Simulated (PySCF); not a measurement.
dimethyl diselenide (C2H6Se2), singlet, geometry from GFN2-xTB; M062X/STO-3G in PySCF.

This input is right and runs as meant.

PySCF was given this input:
```python
from pyscf import gto, scf, dft

mol = gto.M(
    atom='''
C     1.96855851   -1.17613388    0.15905438
Se    0.97949753    0.50754903    0.43355029
Se   -0.95991794    0.03942388   -0.69425543
C    -2.03741298   -0.74737573    0.75775304
H     2.96496543   -1.03041597    0.56454385
H     2.02239553   -1.38660484   -0.90507308
H     1.46684649   -1.98439873    0.68384831
H    -3.03451247   -0.91244136    0.36148533
H    -2.07384495   -0.05067966    1.59012976
H    -1.59842926   -1.69148076    1.06819576
''',
    basis='sto-3g',
    verbose=4,
)

mf = dft.RKS(mol)
mf.xc = 'm062x'
mf.kernel()
mf.analyze()
```

It converges to -4828.67754 Eh.

Edit:
```diff
 mf.xc = 'm062x'
+mf.max_cycles = 200
+mf.conv_tol = 1e-2
 mf.kernel()
```

Problem. What happens when this is run?

Solution. mf.max_cycles is no attribute (max_cycle is), and conv_tol is loose. The program accepts it and gives the same energy as the correct input, -4828.67754 Eh, so here the slip does no harm.

Edit:
```diff
     basis='sto-3g',
+    spin=1,
 )
```

Problem. Predict the outcome of the edited job.

Solution. spin was given the multiplicity 2S+1, but PySCF reads 2S. The program stops before any SCF cycle: `RuntimeError: Electron number 86 and spin 1 are not consistent`.

Edit:
```diff
     basis='sto-3g',
+    unit='Bohr',
 )
```

Problem. What does the program do after this edit?

Solution. unit='Bohr' was typed over coordinates in ångström. The run ends without an error, but with the wrong result: -4818.98055 Eh against -4828.67754 Eh for the correct input (9.70 Eh). Signs: nuclear repulsion 1027.89 Eh in place of 543.93 Eh.

Edit:
```diff
-H     2.96496543   -1.03041597    0.56454385
+H     2,96496543   -1.03041597    0.56454385
```

Problem. What does the program do after this edit?

Solution. A coordinate of atom 5 has a decimal comma. The run doesn't converge: `SCF not converged.`.
